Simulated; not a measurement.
Reaction (cleavage of the Si–Si bond): `[SiH3][SiH2]O[SiH2]S` + `[NH2][Zn][OH]` → `[NH2][Zn][O][SiH3]` + `[SiH3]O[SiH2]S`

Program: an electronic-structure code. Geometries: PBE0-D4/def2-TZVP. ΔE: electronic, gas phase. CCSD(T)/CBS is the MP2 limit (def2-TZVPP, def2-QZVPP) plus CCSD(T) − MP2 in def2-TZVPP, frozen cores. DFT in def2-TZVPP. Scalar relativity is left out up to krypton. One conformer a species, not always the lowest.

| species | ωB97M-V energy (Eh) |
| --- | --- |
| `[SiH3][SiH2]O[SiH2]S` | -1346.76356 |
| `[NH2][Zn][OH]` | -1911.12045 |
| `[NH2][Zn][O][SiH3]` | -2201.83826 |
| `[SiH3]O[SiH2]S` | -1056.08969 |

**Question.** Work out ΔE.

**Answer.** ΔE = (-2201.83826) + (-1056.08969) − (-1346.76356) − (-1911.12045) = -0.04394 Eh = -1.20 eV. CCSD(T)/CBS gives -1.18 eV.

Largest T1 diagnostic among the species: 0.017.

The D4 term adds +0.07 eV with B3LYP and +0.04 eV with PBE0; it sums over pairs of atoms, weighted by their polarisabilities, and B3LYP, whose exchange is more repulsive, gets the larger term. From PBE to PBE0 (25 % exact exchange), in def2-TZVPP and without D4, ΔE moves by −0.13 eV.

B3LYP here is the variant with VWN-RPA as its local correlation; programs differ in this.

Wall times of runs on species here (6 to 13 atoms): PBE0-D4/def2-TZVPP single point (4 runs), 2.3 to 6 s each; CCSD(T)/def2-TZVPP single point (2 runs), 4.1 to 16 min each. They ran on 2 to 4 threads of Arm Neoverse V1 or Intel Xeon Platinum 8559C (where recorded). Some hosts were shared with other jobs. The program was a development build.
